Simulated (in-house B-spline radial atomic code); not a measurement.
Inner levels of berkelium as electrons are removed. A shift is the extra binding of the orbital against the neutral atom ([Rn] 5f5/2(6) 5f7/2(3) 7s2). The density at the nucleus is averaged over the nuclear charge. Computed with a radial B-spline atomic code at the basis-set limit: Dirac-Hartree-Fock, jj configuration that fills j = l - 1/2 first, finite nuclei.

A number in brackets counts the electrons of a j subshell.

```json
{"ion": "Bk19+", "configuration": "[Xe] 4f14 5d10", "shift of 4f5/2 (eV)": "393.8", "shift of 4p3/2 (eV)": "394.33", "shift of 5p1/2 (eV)": "377.67", "radius of 4f5/2 (bohr)": "0.31652", "radius of 4p3/2 (bohr)": "0.32675", "radius of 5p1/2 (bohr)": "0.61251", "Σ<r²> (bohr²)": "13.933", "change of density at nucleus (bohr⁻³)": "-3420.92"}
{"ion": "Bk20+", "configuration": "[Xe] 4f14 5d3/2(4) 5d5/2(5)", "shift of 4f5/2 (eV)": "429.38", "shift of 4p3/2 (eV)": "429.68", "shift of 5p1/2 (eV)": "409.82", "radius of 4f5/2 (bohr)": "0.31608", "radius of 4p3/2 (bohr)": "0.32658", "radius of 5p1/2 (bohr)": "0.60972", "Σ<r²> (bohr²)": "13.164", "change of density at nucleus (bohr⁻³)": "-3033.95"}
{"ion": "Bk21+", "configuration": "[Xe] 4f14 5d3/2(4) 5d5/2(4)", "shift of 4f5/2 (eV)": "465.58", "shift of 4p3/2 (eV)": "465.62", "shift of 5p1/2 (eV)": "442.41", "radius of 4f5/2 (bohr)": "0.31563", "radius of 4p3/2 (bohr)": "0.32641", "radius of 5p1/2 (bohr)": "0.60693", "Σ<r²> (bohr²)": "12.421", "change of density at nucleus (bohr⁻³)": "-2630.75"}
{"ion": "Bk22+", "configuration": "[Xe] 4f14 5d3/2(4) 5d5/2(3)", "shift of 4f5/2 (eV)": "502.39", "shift of 4p3/2 (eV)": "502.15", "shift of 5p1/2 (eV)": "475.43", "radius of 4f5/2 (bohr)": "0.31516", "radius of 4p3/2 (bohr)": "0.32622", "radius of 5p1/2 (bohr)": "0.60413", "Σ<r²> (bohr²)": "11.704", "change of density at nucleus (bohr⁻³)": "-2211.75"}
{"ion": "Bk23+", "configuration": "[Xe] 4f14 5d3/2(4) 5d5/2(2)", "shift of 4f5/2 (eV)": "539.79", "shift of 4p3/2 (eV)": "539.26", "shift of 5p1/2 (eV)": "508.87", "radius of 4f5/2 (bohr)": "0.31466", "radius of 4p3/2 (bohr)": "0.32603", "radius of 5p1/2 (bohr)": "0.60132", "Σ<r²> (bohr²)": "11.011", "change of density at nucleus (bohr⁻³)": "-1776.68"}
{"ion": "Bk24+", "configuration": "[Xe] 4f14 5d3/2(4) 5d5/2(1)", "shift of 4f5/2 (eV)": "577.78", "shift of 4p3/2 (eV)": "576.95", "shift of 5p1/2 (eV)": "542.74", "radius of 4f5/2 (bohr)": "0.31414", "radius of 4p3/2 (bohr)": "0.32582", "radius of 5p1/2 (bohr)": "0.59851", "Σ<r²> (bohr²)": "10.341", "change of density at nucleus (bohr⁻³)": "-1325.79"}
{"ion": "Bk25+", "configuration": "[Xe] 4f14 5d3/2(4)", "shift of 4f5/2 (eV)": "616.35", "shift of 4p3/2 (eV)": "615.2", "shift of 5p1/2 (eV)": "577.02", "radius of 4f5/2 (bohr)": "0.31361", "radius of 4p3/2 (bohr)": "0.3256", "radius of 5p1/2 (bohr)": "0.59569", "Σ<r²> (bohr²)": "9.6913", "change of density at nucleus (bohr⁻³)": "-858.95"}
{"ion": "Bk26+", "configuration": "[Xe] 4f14 5d3/2(3)", "shift of 4f5/2 (eV)": "655.9", "shift of 4p3/2 (eV)": "654.87", "shift of 5p1/2 (eV)": "609.26", "radius of 4f5/2 (bohr)": "0.31295", "radius of 4p3/2 (bohr)": "0.32535", "radius of 5p1/2 (bohr)": "0.59239", "Σ<r²> (bohr²)": "9.085", "change of density at nucleus (bohr⁻³)": "-338.28"}
{"ion": "Bk27+", "configuration": "[Xe] 4f14 5d3/2(2)", "shift of 4f5/2 (eV)": "696.01", "shift of 4p3/2 (eV)": "695.11", "shift of 5p1/2 (eV)": "641.85", "radius of 4f5/2 (bohr)": "0.31229", "radius of 4p3/2 (bohr)": "0.32508", "radius of 5p1/2 (bohr)": "0.58911", "Σ<r²> (bohr²)": "8.4972", "change of density at nucleus (bohr⁻³)": "198.76"}
{"ion": "Bk28+", "configuration": "[Xe] 4f14 5d3/2(1)", "shift of 4f5/2 (eV)": "736.68", "shift of 4p3/2 (eV)": "735.9", "shift of 5p1/2 (eV)": "674.8", "radius of 4f5/2 (bohr)": "0.3116", "radius of 4p3/2 (bohr)": "0.3248", "radius of 5p1/2 (bohr)": "0.58587", "Σ<r²> (bohr²)": "7.9268", "change of density at nucleus (bohr⁻³)": "752.19"}
{"ion": "Bk29+", "configuration": "[Xe] 4f14", "shift of 4f5/2 (eV)": "777.91", "shift of 4p3/2 (eV)": "777.23", "shift of 5p1/2 (eV)": "708.1", "radius of 4f5/2 (bohr)": "0.31091", "radius of 4p3/2 (bohr)": "0.32451", "radius of 5p1/2 (bohr)": "0.58265", "Σ<r²> (bohr²)": "7.373", "change of density at nucleus (bohr⁻³)": "1321.75"}
{"ion": "Bk30+", "configuration": "[Kr] 4d10 4f14 5s2 5p1/2(2) 5p3/2(3)", "shift of 4f5/2 (eV)": "821.11", "shift of 4p3/2 (eV)": "819.52", "shift of 5p1/2 (eV)": "744.69", "radius of 4f5/2 (bohr)": "0.31023", "radius of 4p3/2 (bohr)": "0.32464", "radius of 5p1/2 (bohr)": "0.57955", "Σ<r²> (bohr²)": "6.8732", "change of density at nucleus (bohr⁻³)": "2024.95"}
{"ion": "Bk31+", "configuration": "[Kr] 4d10 4f14 5s2 5p1/2(2) 5p3/2(2)", "shift of 4f5/2 (eV)": "864.77", "shift of 4p3/2 (eV)": "862.24", "shift of 5p1/2 (eV)": "781.61", "radius of 4f5/2 (bohr)": "0.30954", "radius of 4p3/2 (bohr)": "0.32439", "radius of 5p1/2 (bohr)": "0.57648", "Σ<r²> (bohr²)": "6.3849", "change of density at nucleus (bohr⁻³)": "2743.9"}
{"ion": "Bk32+", "configuration": "[Kr] 4d10 4f14 5s2 5p1/2(2) 5p3/2(1)", "shift of 4f5/2 (eV)": "908.9", "shift of 4p3/2 (eV)": "905.4", "shift of 5p1/2 (eV)": "818.85", "radius of 4f5/2 (bohr)": "0.30884", "radius of 4p3/2 (bohr)": "0.32412", "radius of 5p1/2 (bohr)": "0.57344", "Σ<r²> (bohr²)": "5.9078", "change of density at nucleus (bohr⁻³)": "3478.4"}
{"ion": "Bk33+", "configuration": "[Kr] 4d10 4f14 5s2 5p1/2(2)", "shift of 4f5/2 (eV)": "953.49", "shift of 4p3/2 (eV)": "948.98", "shift of 5p1/2 (eV)": "856.42", "radius of 4f5/2 (bohr)": "0.30813", "radius of 4p3/2 (bohr)": "0.32384", "radius of 5p1/2 (bohr)": "0.57045", "Σ<r²> (bohr²)": "5.4416", "change of density at nucleus (bohr⁻³)": "4228.44"}
```

Cost: 16 timed runs behind this took 0.7 to 2.5 s of wall time each (median 0.99 s), on one thread (processor not recorded).
